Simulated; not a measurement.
Results of a calculation; reference values are marked as such.
Neutral darmstadtium inside a hard spherical wall (all orbitals vanish at R), configuration held at [Rn] 5f14 6d9 7s1 and not refilled when levels cross. Code: a radial shooting solver on a logarithmic mesh with Libxc functionals. Model: scalar-relativistic Kohn-Sham, LDA (Slater exchange, Perdew-Wang correlation), spin-polarised, spherical densities, finite nucleus; open shells are filled with parallel spins first (spin-orbit coupling, left out, can overturn this in heavy ions); Fermi nuclear charge, rms radius 6.05 fm (estimated from 0.836 A^(1/3) + 0.57 fm). Eigenvalues in eV for spin up, with the zero of energy where the potential of the charges vanishes at infinity; a dash marks a level that is unbound or too diffuse for the functional's potential to be trusted. A positive occupied level is held by the wall or, in an anion where self-interaction has pushed it up, behind a barrier. The pressure on the wall is -dE/dV.

R (bohr) = free: E (hartree) -44653.2519; kinetic (hartree) 58150.424; e(5f) -55.893; e(6p) -53.215; e(7s) -8.614; e(6d) -6.297; e(7p, empty) -1.140; e(7d, empty) -; pressure (GPa) 0
R (bohr) = 20: E (hartree) -44653.2519; kinetic (hartree) 58150.424; e(5f) -55.893; e(6p) -53.215; e(7s) -8.614; e(6d) -6.297; e(7p, empty) -1.140; e(7d, empty) 0.963; pressure (GPa) < 0.0001
R (bohr) = 15: E (hartree) -44653.2519; kinetic (hartree) 58150.424; e(5f) -55.893; e(6p) -53.215; e(7s) -8.614; e(6d) -6.297; e(7p, empty) -1.135; e(7d, empty) 1.517; pressure (GPa) < 0.0001
R (bohr) = 12: E (hartree) -44653.2519; kinetic (hartree) 58150.424; e(5f) -55.892; e(6p) -53.214; e(7s) -8.614; e(6d) -6.297; e(7p, empty) -1.110; e(7d, empty) 2.191; pressure (GPa) < 0.0001
R (bohr) = 8: E (hartree) -44653.2508; kinetic (hartree) 58150.436; e(5f) -55.818; e(6p) -53.142; e(7s) -8.558; e(6d) -6.233; e(7p, empty) -0.708; e(7d, empty) 4.916; pressure (GPa) 0.0584
R (bohr) = 7: E (hartree) -44653.2472; kinetic (hartree) 58150.468; e(5f) -55.654; e(6p) -52.984; e(7s) -8.429; e(6d) -6.094; e(7p, empty) -0.227; e(7d, empty) 6.770; pressure (GPa) 0.325
R (bohr) = 5: E (hartree) -44653.1621; kinetic (hartree) 58151.034; e(5f) -53.667; e(6p) -51.112; e(7s) -6.707; e(6d) -4.429; e(7p, empty) 3.747; e(7d, empty) 16.888; pressure (GPa) 12.7
R (bohr) = 4: E (hartree) -44652.8249; kinetic (hartree) 58152.820; e(5f) -49.303; e(6p) -47.149; e(7s) -2.234; e(6d) -0.686; e(7p, empty) 11.978; e(7d, empty) 32.728; pressure (GPa) 101
R (bohr) = 3.5: E (hartree) -44652.2746; kinetic (hartree) 58155.405; e(5f) -44.572; e(6p) -42.993; e(7s) 3.519; e(6d) 3.611; e(7p, empty) 21.747; e(7d, empty) 49.025; pressure (GPa) 318
R (bohr) = 3: E (hartree) -44650.8808; kinetic (hartree) 58161.543; e(5f) -36.259; e(6p) -35.862; e(7s) 15.681; e(6d) 11.809; e(7p, empty) 41.251; e(7d, empty) 78.250; pressure (GPa) 1140
R (bohr) = 2.5: E (hartree) -44646.8953; kinetic (hartree) 58178.459; e(5f) -20.616; e(6p) -22.292; e(7s) 44.381; e(6d) 29.210; e(7p, empty) 83.902; e(7d, empty) 135.84; pressure (GPa) 5010

Cost: 11 timed runs behind this needed 0.35 to 0.42 s of wall time each (median 0.38 s), on one thread (processor not recorded).
